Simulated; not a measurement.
Relaxation of `Sc1ccc(-c2ccc(-c3ccc(S)o3)o2)o1` with RKS PBE-D4/def2-SVP.

```sh
$ dft run in.yaml --threads 2 --pin off --events-out ev --progress --plain --max-ram 32768MiB --backend cuda --devices 0, --max-vram 18GiB
```

```yaml
crystal:
  periodic: [false, false, false]
  atoms:
    - {symbol: S, position_ang: [6.167090, -0.127590, -0.061500]}
    - {symbol: C, position_ang: [4.512920, -0.319090, -0.590760]}
    - {symbol: C, position_ang: [3.996620, -0.787630, -1.766120]}
    - {symbol: C, position_ang: [2.595760, -0.707050, -1.624570]}
    - {symbol: C, position_ang: [2.354900, -0.195170, -0.372950]}
    - {symbol: C, position_ang: [1.133610, 0.103740, 0.307740]}
    - {symbol: C, position_ang: [0.902980, 0.622350, 1.562090]}
    - {symbol: C, position_ang: [-0.491800, 0.702750, 1.705390]}
    - {symbol: C, position_ang: [-1.028210, 0.229660, 0.528890]}
    - {symbol: C, position_ang: [-2.387570, 0.084700, 0.111740]}
    - {symbol: C, position_ang: [-2.933220, -0.383880, -1.058570]}
    - {symbol: C, position_ang: [-4.333680, -0.300400, -0.913180]}
    - {symbol: C, position_ang: [-4.544000, 0.215260, 0.335210]}
    - {symbol: S, position_ang: [-6.025620, 0.595900, 1.179490]}
    - {symbol: O, position_ang: [-3.379070, 0.453290, 0.968860]}
    - {symbol: O, position_ang: [-0.040690, -0.135330, -0.322180]}
    - {symbol: O, position_ang: [3.535130, 0.042690, 0.262800]}
    - {symbol: H, position_ang: [5.827190, 0.357370, 1.131000]}
    - {symbol: H, position_ang: [4.551960, -1.138730, -2.610180]}
    - {symbol: H, position_ang: [1.854700, -0.985870, -2.343590]}
    - {symbol: H, position_ang: [1.650020, 0.905420, 2.274190]}
    - {symbol: H, position_ang: [-1.041360, 1.056400, 2.553020]}
    - {symbol: H, position_ang: [-2.388560, -0.738790, -1.908190]}
    - {symbol: H, position_ang: [-5.084420, -0.579110, -1.622360]}
    - {symbol: H, position_ang: [-5.404690, 1.029100, 2.273720]}
basis:
  gaussian: {orbitals: def2-SVP}
hamiltonian: {xc: pbe, dispersion: d4}
scf: {lower_state_search: "off"}
output: {orbitals: {seedname: orbitals}}
relax: {f_tol: 0.03, max_steps: 70}
```

Run time 50 s (2 threads of AMD EPYC 7R13 on a shared host and a share (18 GiB) of an NVIDIA H100 80GB HBM3).

Positions (Å) and forces (eV/Å) at steps 1, 2, 3, 4, 7, 9, 10, 11, 12, 13, 14 of 19:

```xyz
25
step=1 energy=-40333.7826 eV
S     6.167   -0.128   -0.061    0.520   -0.257   -0.615
C     4.513   -0.319   -0.591    0.845    0.080    0.232
C     3.997   -0.788   -1.766    0.010   -0.002   -0.003
C     2.596   -0.707   -1.625    0.009    0.032    0.080
C     2.355   -0.195   -0.373   -0.914   -0.055   -0.174
C     1.134    0.104    0.308    0.904    0.054    0.164
C     0.903    0.622    1.562   -0.005   -0.031   -0.071
C    -0.492    0.703    1.705    0.001   -0.033   -0.074
C    -1.028    0.230    0.529   -0.834    0.164    0.352
C    -2.388    0.085    0.112    0.846   -0.169   -0.364
C    -2.933   -0.384   -1.059    0.007    0.033    0.089
C    -4.334   -0.300   -0.913    0.001    0.004    0.007
C    -4.544    0.215    0.335   -0.775    0.170    0.378
S    -6.026    0.596    1.179   -0.672   -0.198   -0.513
O    -3.379    0.453    0.969    0.293    0.245    0.604
O    -0.041   -0.135   -0.322   -0.095   -0.303   -0.741
O     3.535    0.043    0.263   -0.140    0.275    0.657
H     5.827    0.357    1.131   -0.183    0.290    0.716
H     4.552   -1.139   -2.610    0.490   -0.307   -0.737
H     1.855   -0.986   -2.344   -0.680   -0.235   -0.609
H     1.650    0.905    2.274    0.664    0.224    0.585
H    -1.041    1.056    2.553   -0.502    0.298    0.694
H    -2.389   -0.739   -1.908    0.502   -0.308   -0.721
H    -5.084   -0.579   -1.622   -0.662   -0.236   -0.616
H    -5.405    1.029    2.274    0.372    0.267    0.678
25
step=2 energy=-40333.9686 eV
S     6.194   -0.131   -0.064    0.209   -0.102   -0.246
C     4.535   -0.321   -0.597    0.275    0.000    0.009
C     4.012   -0.794   -1.781    0.026   -0.008   -0.017
C     2.598   -0.712   -1.640   -0.012   -0.006   -0.010
C     2.355   -0.197   -0.380   -0.454   -0.076   -0.214
C     1.145    0.110    0.322    0.461    0.065    0.206
C     0.913    0.631    1.585    0.011    0.006   -0.009
C    -0.495    0.715    1.729   -0.005   -0.011   -0.001
C    -1.035    0.238    0.545   -0.400    0.137    0.295
C    -2.390    0.082    0.104    0.389   -0.141   -0.301
C    -2.940   -0.391   -1.072    0.009    0.006   -0.012
C    -4.353   -0.303   -0.925   -0.021   -0.015   -0.007
C    -4.568    0.216    0.333   -0.272    0.036    0.050
S    -6.053    0.595    1.184   -0.268   -0.076   -0.201
O    -3.390    0.453    0.964    0.093    0.129    0.318
O    -0.039   -0.129   -0.309   -0.046   -0.150   -0.376
O     3.544    0.042    0.257   -0.015    0.135    0.330
H     5.854    0.361    1.146   -0.084    0.112    0.276
H     4.577   -1.152   -2.639    0.116   -0.076   -0.183
H     1.842   -0.996   -2.369   -0.168   -0.055   -0.142
H     1.675    0.915    2.308    0.165    0.053    0.136
H    -1.057    1.077    2.587   -0.130    0.069    0.163
H    -2.384   -0.755   -1.934    0.124   -0.072   -0.172
H    -5.117   -0.585   -1.647   -0.160   -0.060   -0.153
H    -5.424    1.031    2.294    0.156    0.101    0.260
25
step=3 energy=-40333.9958 eV
S     6.207   -0.133   -0.068    0.008    0.002    0.003
C     4.544   -0.323   -0.601   -0.016   -0.018   -0.042
C     4.017   -0.798   -1.788    0.005    0.008    0.024
C     2.596   -0.717   -1.647    0.020    0.007    0.017
C     2.351   -0.199   -0.386   -0.093   -0.040   -0.102
C     1.152    0.115    0.333    0.087    0.055    0.089
C     0.918    0.639    1.598   -0.021   -0.030   -0.016
C    -0.497    0.719    1.744    0.017    0.006   -0.034
C    -1.040    0.244    0.557   -0.063    0.039    0.117
C    -2.388    0.080    0.098    0.065   -0.036   -0.125
C    -2.940   -0.391   -1.082   -0.013   -0.013    0.032
C    -4.360   -0.308   -0.932    0.004    0.033    0.014
C    -4.578    0.216    0.329    0.002   -0.043   -0.039
S    -6.066    0.595    1.183   -0.007    0.005    0.006
O    -3.393    0.454    0.962   -0.024    0.032    0.062
O    -0.038   -0.124   -0.301   -0.008   -0.033   -0.070
O     3.546    0.042    0.255    0.040    0.024    0.056
H     5.860    0.362    1.152   -0.002    0.001    0.004
H     4.584   -1.159   -2.652   -0.006    0.000    0.000
H     1.835   -1.002   -2.380    0.002    0.002    0.004
H     1.686    0.924    2.324   -0.003   -0.002   -0.002
H    -1.064    1.082    2.607    0.001    0.000   -0.004
H    -2.380   -0.756   -1.949   -0.002    0.000    0.004
H    -5.128   -0.594   -1.658    0.006    0.002   -0.002
H    -5.426    1.032    2.302    0.003    0.000    0.003
25
step=4 energy=-40333.9963 eV
S     6.207   -0.133   -0.068   -0.003    0.005    0.010
C     4.543   -0.324   -0.602   -0.019   -0.007   -0.010
C     4.016   -0.798   -1.789    0.008    0.003    0.004
C     2.595   -0.716   -1.649    0.007    0.002    0.010
C     2.350   -0.198   -0.388   -0.021   -0.012   -0.031
C     1.153    0.117    0.335    0.012   -0.013    0.040
C     0.918    0.637    1.601   -0.005    0.025   -0.021
C    -0.496    0.725    1.743    0.004   -0.031    0.001
C    -1.040    0.246    0.559   -0.006    0.027    0.026
C    -2.386    0.080    0.096    0.012   -0.032   -0.027
C    -2.939   -0.397   -1.081   -0.004    0.041   -0.004
C    -4.359   -0.304   -0.934   -0.006   -0.037    0.023
C    -4.577    0.213    0.329    0.015    0.030   -0.032
S    -6.066    0.593    1.183    0.005    0.004    0.011
O    -3.393    0.454    0.962   -0.015   -0.006    0.012
O    -0.038   -0.123   -0.300   -0.001    0.003   -0.011
O     3.546    0.043    0.254    0.016    0.003    0.003
H     5.858    0.360    1.152    0.001   -0.005   -0.009
H     4.583   -1.160   -2.653   -0.008    0.003    0.006
H     1.834   -1.001   -2.382    0.006    0.002    0.006
H     1.686    0.920    2.328   -0.008    0.002   -0.006
H    -1.063    1.090    2.606    0.006   -0.005   -0.005
H    -2.379   -0.764   -1.947   -0.005    0.006    0.006
H    -5.126   -0.587   -1.662    0.009   -0.004    0.007
H    -5.424    1.027    2.303   -0.004   -0.004   -0.009
25
step=7 energy=-40333.9967 eV
S     6.205   -0.132   -0.069    0.001    0.001   -0.002
C     4.542   -0.324   -0.603    0.003   -0.001    0.001
C     4.015   -0.799   -1.789   -0.001    0.000    0.000
C     2.594   -0.717   -1.648   -0.001    0.000   -0.001
C     2.349   -0.198   -0.388    0.001    0.001    0.002
C     1.153    0.118    0.336    0.001    0.000   -0.002
C     0.918    0.640    1.601    0.001    0.000    0.001
C    -0.496    0.723    1.745   -0.001    0.001    0.001
C    -1.040    0.248    0.560   -0.001   -0.001   -0.002
C    -2.386    0.081    0.095    0.000    0.002    0.002
C    -2.938   -0.393   -1.082    0.001   -0.001   -0.002
C    -4.358   -0.307   -0.933    0.000   -0.001    0.000
C    -4.577    0.214    0.328   -0.003   -0.001    0.002
S    -6.065    0.595    1.182   -0.002    0.002   -0.002
O    -3.393    0.454    0.961    0.002    0.001    0.001
O    -0.038   -0.122   -0.300    0.000   -0.001   -0.001
O     3.546    0.043    0.254   -0.001    0.002    0.001
H     5.856    0.356    1.153    0.000   -0.001    0.002
H     4.580   -1.162   -2.653    0.001   -0.001   -0.001
H     1.833   -1.003   -2.381   -0.001    0.000   -0.001
H     1.685    0.925    2.328    0.001    0.000    0.001
H    -1.062    1.087    2.608    0.000    0.001    0.001
H    -2.379   -0.759   -1.949    0.001    0.000   -0.001
H    -5.124   -0.593   -1.661   -0.001   -0.001   -0.001
H    -5.422    1.023    2.303    0.001   -0.001    0.003
25
step=9 energy=-40333.9971 eV
S     6.204   -0.123   -0.075   -0.001    0.003   -0.017
C     4.540   -0.324   -0.605    0.054   -0.012   -0.005
C     4.012   -0.804   -1.788   -0.034    0.002    0.009
C     2.591   -0.718   -1.646   -0.008   -0.006   -0.023
C     2.348   -0.193   -0.389    0.009    0.010    0.030
C     1.154    0.127    0.337    0.022   -0.011   -0.025
C     0.919    0.650    1.600   -0.008    0.005    0.016
C    -0.496    0.734    1.745    0.008    0.008    0.012
C    -1.040    0.257    0.560   -0.025   -0.009   -0.021
C    -2.384    0.088    0.093    0.000    0.017    0.032
C    -2.935   -0.389   -1.083    0.004   -0.009   -0.028
C    -4.355   -0.308   -0.935    0.028   -0.005   -0.001
C    -4.575    0.215    0.324   -0.053    0.004    0.012
S    -6.063    0.605    1.175    0.006    0.009   -0.007
O    -3.393    0.462    0.957    0.035    0.012    0.024
O    -0.037   -0.113   -0.298   -0.004   -0.017   -0.028
O     3.546    0.050    0.249   -0.027    0.022    0.028
H     5.854    0.320    1.163    0.000   -0.003    0.013
H     4.573   -1.175   -2.651    0.022   -0.005   -0.009
H     1.830   -1.007   -2.376   -0.012   -0.003   -0.010
H     1.683    0.936    2.329    0.020    0.003    0.004
H    -1.059    1.099    2.608   -0.016    0.003    0.009
H    -2.375   -0.756   -1.948    0.011   -0.003   -0.011
H    -5.117   -0.600   -1.664   -0.024   -0.005   -0.005
H    -5.422    0.969    2.320   -0.007   -0.009    0.001
25
step=10 energy=-40333.9977 eV
S     6.203   -0.115   -0.081   -0.010    0.012   -0.007
C     4.538   -0.323   -0.607    0.090   -0.020   -0.008
C     4.009   -0.808   -1.788   -0.056    0.003    0.014
C     2.589   -0.718   -1.645   -0.012   -0.010   -0.038
C     2.347   -0.189   -0.390    0.016    0.016    0.048
C     1.154    0.133    0.337    0.036   -0.017   -0.040
C     0.919    0.658    1.600   -0.014    0.009    0.026
C    -0.495    0.742    1.744    0.015    0.013    0.019
C    -1.039    0.264    0.560   -0.040   -0.015   -0.034
C    -2.383    0.094    0.092   -0.002    0.028    0.052
C    -2.933   -0.386   -1.084    0.005   -0.014   -0.046
C    -4.353   -0.309   -0.937    0.047   -0.009   -0.002
C    -4.574    0.217    0.321   -0.089    0.007    0.020
S    -6.062    0.614    1.170    0.034    0.023    0.024
O    -3.394    0.468    0.953    0.058    0.020    0.037
O    -0.037   -0.106   -0.297   -0.007   -0.027   -0.045
O     3.547    0.055    0.246   -0.045    0.036    0.044
H     5.853    0.289    1.172    0.007   -0.012    0.000
H     4.567   -1.185   -2.650    0.034   -0.007   -0.013
H     1.827   -1.011   -2.373   -0.018   -0.005   -0.015
H     1.682    0.944    2.329    0.032    0.004    0.006
H    -1.057    1.110    2.607   -0.027    0.004    0.015
H    -2.373   -0.755   -1.948    0.018   -0.005   -0.018
H    -5.113   -0.606   -1.665   -0.039   -0.008   -0.006
H    -5.424    0.924    2.334   -0.032   -0.024   -0.034
25
step=11 energy=-40333.9992 eV
S     6.203   -0.106   -0.086   -0.024    0.023    0.013
C     4.538   -0.322   -0.609    0.112   -0.026   -0.010
C     4.008   -0.812   -1.787   -0.071    0.004    0.018
C     2.588   -0.719   -1.644   -0.014   -0.012   -0.047
C     2.346   -0.184   -0.391    0.024    0.020    0.058
C     1.154    0.140    0.337    0.042   -0.022   -0.050
C     0.920    0.666    1.598   -0.020    0.011    0.032
C    -0.495    0.751    1.742    0.020    0.017    0.023
C    -1.039    0.271    0.560   -0.048   -0.020   -0.041
C    -2.382    0.100    0.090   -0.007    0.036    0.064
C    -2.931   -0.383   -1.084    0.005   -0.018   -0.057
C    -4.352   -0.310   -0.937    0.061   -0.011   -0.002
C    -4.573    0.219    0.319   -0.113    0.008    0.025
S    -6.062    0.625    1.164    0.067    0.034    0.062
O    -3.394    0.475    0.950    0.073    0.025    0.043
O    -0.036   -0.101   -0.297   -0.008   -0.033   -0.053
O     3.547    0.061    0.243   -0.057    0.045    0.051
H     5.855    0.255    1.181    0.017   -0.023   -0.021
H     4.563   -1.195   -2.648    0.042   -0.008   -0.013
H     1.825   -1.015   -2.370   -0.022   -0.005   -0.017
H     1.681    0.954    2.328    0.039    0.004    0.006
H    -1.055    1.121    2.606   -0.033    0.004    0.016
H    -2.371   -0.754   -1.947    0.022   -0.006   -0.021
H    -5.109   -0.612   -1.665   -0.047   -0.010   -0.005
H    -5.429    0.875    2.348   -0.060   -0.036   -0.076
25
step=12 energy=-40334.0018 eV
S     6.203   -0.096   -0.092   -0.036    0.030    0.027
C     4.538   -0.321   -0.610    0.115   -0.029   -0.009
C     4.007   -0.815   -1.786   -0.075    0.004    0.020
C     2.587   -0.720   -1.643   -0.013   -0.012   -0.048
C     2.346   -0.181   -0.392    0.030    0.021    0.059
C     1.155    0.145    0.336    0.039   -0.022   -0.051
C     0.920    0.674    1.596   -0.023    0.011    0.033
C    -0.494    0.759    1.740    0.024    0.019    0.023
C    -1.038    0.277    0.559   -0.045   -0.023   -0.043
C    -2.382    0.105    0.089   -0.014    0.040    0.067
C    -2.930   -0.381   -1.084    0.003   -0.019   -0.060
C    -4.351   -0.310   -0.937    0.066   -0.012   -0.001
C    -4.573    0.222    0.319   -0.119    0.007    0.028
S    -6.061    0.637    1.158    0.088    0.036    0.081
O    -3.393    0.482    0.948    0.077    0.026    0.039
O    -0.036   -0.096   -0.297   -0.008   -0.034   -0.050
O     3.547    0.068    0.241   -0.059    0.047    0.047
H     5.859    0.221    1.189    0.024   -0.030   -0.037
H     4.562   -1.203   -2.645    0.042   -0.007   -0.008
H     1.824   -1.018   -2.367   -0.020   -0.004   -0.015
H     1.682    0.964    2.326    0.038    0.003    0.003
H    -1.054    1.131    2.603   -0.033    0.003    0.013
H    -2.370   -0.754   -1.946    0.021   -0.005   -0.018
H    -5.108   -0.617   -1.664   -0.047   -0.009   -0.001
H    -5.439    0.827    2.360   -0.075   -0.040   -0.099
25
step=13 energy=-40334.0055 eV
S     6.204   -0.085   -0.098   -0.051    0.036    0.048
C     4.538   -0.319   -0.611    0.113   -0.031   -0.008
C     4.007   -0.818   -1.784   -0.075    0.004    0.021
C     2.587   -0.721   -1.642   -0.011   -0.012   -0.047
C     2.347   -0.177   -0.392    0.036    0.022    0.055
C     1.155    0.150    0.334    0.032   -0.022   -0.049
C     0.921    0.683    1.594   -0.025    0.010    0.032
C    -0.494    0.768    1.738    0.026    0.020    0.020
C    -1.038    0.284    0.557   -0.038   -0.025   -0.042
C    -2.381    0.111    0.088   -0.021    0.043    0.066
C    -2.930   -0.378   -1.084    0.000   -0.020   -0.059
C    -4.350   -0.310   -0.936    0.068   -0.012    0.000
C    -4.573    0.225    0.318   -0.120    0.006    0.030
S    -6.061    0.652    1.152    0.113    0.035    0.109
O    -3.393    0.490    0.946    0.077    0.026    0.031
O    -0.036   -0.093   -0.298   -0.007   -0.032   -0.043
O     3.548    0.074    0.238   -0.058    0.047    0.039
H     5.866    0.181    1.197    0.032   -0.038   -0.059
H     4.561   -1.211   -2.641    0.039   -0.006   -0.003
H     1.824   -1.022   -2.365   -0.016   -0.002   -0.011
H     1.683    0.974    2.323    0.035    0.001    0.000
H    -1.054    1.142    2.600   -0.030    0.001    0.009
H    -2.369   -0.754   -1.945    0.018   -0.003   -0.014
H    -5.108   -0.622   -1.660   -0.043   -0.008    0.004
H    -5.453    0.775    2.372   -0.094   -0.041   -0.130
25
step=14 energy=-40334.0214 eV
S     6.209   -0.033   -0.120   -0.151    0.042    0.274
C     4.543   -0.309   -0.609    0.041   -0.008   -0.003
C     4.010   -0.824   -1.776   -0.010   -0.004    0.011
C     2.590   -0.722   -1.640    0.011   -0.004   -0.001
C     2.351   -0.164   -0.395    0.036    0.016   -0.012
C     1.157    0.163    0.326   -0.028   -0.011    0.014
C     0.923    0.707    1.583   -0.017    0.008   -0.007
C    -0.492    0.795    1.726    0.017   -0.003   -0.007
C    -1.037    0.298    0.549    0.030   -0.007    0.004
C    -2.382    0.129    0.086   -0.041    0.027    0.001
C    -2.932   -0.374   -1.082   -0.018   -0.013   -0.001
C    -4.352   -0.311   -0.925    0.021   -0.003    0.009
C    -4.574    0.243    0.323   -0.066    0.003    0.007
S    -6.062    0.716    1.131    0.266   -0.026    0.343
O    -3.388    0.521    0.942    0.026    0.001   -0.045
O    -0.035   -0.089   -0.303    0.004    0.015    0.031
O     3.549    0.100    0.233   -0.022    0.001   -0.037
H     5.907    0.036    1.220    0.098   -0.052   -0.280
H     4.572   -1.232   -2.624   -0.008    0.008    0.031
H     1.825   -1.033   -2.360    0.015    0.007    0.019
H     1.690    1.005    2.305   -0.011   -0.006   -0.020
H    -1.057    1.177    2.583    0.006   -0.008   -0.021
H    -2.370   -0.760   -1.940   -0.009    0.008    0.021
H    -5.118   -0.639   -1.636    0.015    0.009    0.032
H    -5.530    0.599    2.400   -0.206    0.001   -0.361
```
